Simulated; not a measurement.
Cost and result for the atomization energy of `OC[CH2][InH2]` (11 atoms, 10 bonds).

Cartesian coordinates in Å:
```
O -1.023 -0.743 0.684
C -1.055 0.457 -0.147
C 0.354 0.905 -0.453
In 1.342 -1.006 -0.016
H -1.082 -0.485 1.608
H -1.673 1.205 0.359
H -1.578 0.150 -1.054
H 0.702 1.690 0.221
H 0.463 1.253 -1.480
H 1.352 -2.257 -1.205
H 2.196 -1.170 1.482
```

Charge 0, multiplicity 1. Correlated methods include outer-core shells of In, which these sets cover unevenly. In: def2 effective core potential. All single points use the PBE0-D4/def2-TZVP geometry. It is one conformer, not always the lowest. Program: an electronic-structure code. All runs use 4 threads of a server CPU on a shared host. Times are those of one run each, without the atoms' runs, and a repeat can differ threefold. Electronic energies, without spin–orbit coupling; frozen cores. CCSD(T)/CBS adds CCSD(T) − MP2 in def2-TZVPP to the MP2 limit, and its time is that of the two runs behind it. T1 = 0.013. With those shells the extrapolation isn't a true limit. B3LYP takes the VWN-RPA correlation (the form of Gaussian; ORCA's B3LYP/G).

CCSD(T)/CBS is a level of theory with its own doubt, some kJ/mol a heavy atom from the limit and from the frozen cores, so smaller differences don't rank the functionals.

```csv
level,functions,wall time,atomization (kJ/mol),difference from CCSD(T)/CBS,per bond
revPBE-D4/def2-TZVPP,241,4.5 s,3595.6,-62.8,-6.3
BLYP-D4/def2-TZVPP,241,5.5 s,3604.2,-54.2,-5.4
BHLYP-D4/def2-TZVPP,241,6.5 s,3528.8,-129.6,-13.0
PBE-D4/def2-TZVPP (with forces),241,7 s,3687.1,28.7,2.9
CAM-B3LYP-D4/def2-TZVPP,241,8.5 s,3654.7,-3.7,-0.4
r2SCAN-D4/def2-TZVPP (with forces),241,9.5 s,3645.9,-12.5,-1.2
PBE-QIDH/def2-TZVPP,241,11 s,3615.4,-43.0,-4.3
B3LYP-D4/def2-TZVPP (with forces),241,12 s,3621.8,-36.6,-3.7
CCSD(T)/def2-SVP,103,12 s,3464.0,-194.4,-19.4
ωB97M-V/def2-TZVPP (with forces),241,18 s,3657.3,-1.1,-0.1
MP2/def2-QZVPP,463,32 s,3643.6,-14.8,-1.5
CCSD(T)/def2-TZVPP,241,3.2 min,3570.7,-87.7,-8.8
CCSD(T)/CBS(def2),–,3.7 min,3658.4,0.0,0.0
```

From BLYP to BHLYP (50 % exact exchange), in def2-TZVPP and without D4, the atomization energy moves by −56.8 kJ/mol: exact exchange takes away binding that semilocal exchange gives to molecules. The D4 term adds +32.5 kJ/mol with B3LYP and +16.9 kJ/mol with PBE0; it sums over pairs of atoms, weighted by their polarisabilities, and B3LYP, whose exchange is more repulsive, gets the larger term. At CCSD(T), def2-SVP lies −194.4 kJ/mol from the extrapolated value and def2-TZVPP −87.6 kJ/mol: correlation converges slowly with the basis, and small sets miss more of it in the bonded molecule than in its fragments.

Spin–orbit coupling would lower the free In atoms strongly, and the atomization energy with them, by more than many differences here.

Hardware used for the timed runs behind this: 2 to 4 threads of Arm Neoverse V2 (where recorded). Some machines were shared, and the program was a development build.
